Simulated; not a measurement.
Values are calculated unless marked as measured or tabulated.
Lv XII, configuration [Hg] 5f14 6p(1/2: 2, 3/2: 3) 6d(3/2: 4, 5/2: 2) (not the ground configuration). Level of theory: Dirac Kohn-Sham, PBE, spin-unpolarised, spherical densities, finite nucleus; Fermi nuclear charge, rms radius 6.12 fm (estimated from 0.836 A^(1/3) + 0.57 fm) (a radial shooting solver on a logarithmic mesh with Libxc functionals).

Unscreened Slater integrals over Kohn-Sham orbitals (eV). Large and small components are both included.

\begin{tabular}{lr}
integral & value \\ \hline
F0(6d5/2,6d5/2) & 19.517 \\
F2(6d5/2,6d5/2) & 10.735 \\
F4(6d5/2,6d5/2) & 7.4307 \\
F0(6d5/2,6d3/2) & 19.907 \\
F2(6d5/2,6d3/2) & 10.914 \\
G2(6d5/2,6d3/2) & 10.843 \\
G4(6d5/2,6d3/2) & 7.5088 \\
F0(6d5/2,6p3/2) & 21.010 \\
F2(6d5/2,6p3/2) & 11.188 \\
G1(6d5/2,6p3/2) & 13.386 \\
G3(6d5/2,6p3/2) & 8.5945 \\
F0(6d5/2,5f7/2) & 23.617 \\
F2(6d5/2,5f7/2) & 8.0272 \\
F4(6d5/2,5f7/2) & 4.2122 \\
G1(6d5/2,5f7/2) & 2.4746 \\
G3(6d5/2,5f7/2) & 2.4378 \\
G5(6d5/2,5f7/2) & 2.0443 \\
F0(6d3/2,6d3/2) & 20.334 \\
F2(6d3/2,6d3/2) & 11.166 \\
F0(6d3/2,6p3/2) & 21.549 \\
F2(6d3/2,6p3/2) & 11.649 \\
G1(6d3/2,6p3/2) & 14.434 \\
G3(6d3/2,6p3/2) & 9.2454 \\
F0(6d3/2,5f7/2) & 24.447 \\
F2(6d3/2,5f7/2) & 8.6570 \\
G3(6d3/2,5f7/2) & 2.8044 \\
G5(6d3/2,5f7/2) & 2.3239 \\
F0(6p3/2,6p3/2) & 23.118 \\
F2(6p3/2,6p3/2) & 12.771 \\
F0(6p3/2,5f7/2) & 27.094 \\
F2(6p3/2,5f7/2) & 10.794 \\
G2(6p3/2,5f7/2) & 4.3750 \\
G4(6p3/2,5f7/2) & 3.6954 \\
F0(5f7/2,5f7/2) & 38.129 \\
F2(5f7/2,5f7/2) & 19.600 \\
F4(5f7/2,5f7/2) & 13.177 \\
F6(5f7/2,5f7/2) & 9.8440 \\
\end{tabular}

The calculation behind this took 0.26 s on one thread (processor not recorded).
